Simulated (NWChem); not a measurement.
# CH$_{8}$BN; SMILES of its parts BC.N

```xyz
11

B      0.7015    -0.0777     0.0000
H      1.3812     0.0424    -1.0181
H      1.3812     0.0424     1.0181
C     -0.2746    -1.3592     0.0000
H      0.3288    -2.2818     0.0000
H     -0.9278    -1.4225    -0.8907
H     -0.9278    -1.4225     0.8907
N     -0.2460     1.2688     0.0000
H     -0.8486     1.2944    -0.8243
H      0.3234     2.1152     0.0000
H     -0.8486     1.2944     0.8243
```
Atoms are numbered in this order, from 1.

The geometry was optimised at PBE0/def2-SVP.

Symmetry labels are those of Cs in the frame above (b1 and b2, or b-type labels, depend on it). States above −ε(HOMO) = 5.9 eV lie in this functional's continuum and hang on the basis.

Q: List the 4 lowest vertical singlet excitations from LDA (Slater exchange, VWN5)/6-31+G* (spherical d), TDA (NWChem).

A: 
```tsv
state	energy (eV)	oscillator strength	symmetry	leading excitation (squared amplitude)
S1	4.68	0.002	a"	HOMO → LUMO (1.00)
S2	5.11	0.006	a'	HOMO−1 → LUMO (1.00)
S3	6.06	0.002	a"	HOMO → LUMO+1 (1.00)
S4	6.49	0.085	a'	HOMO−1 → LUMO+1 (0.83)
```
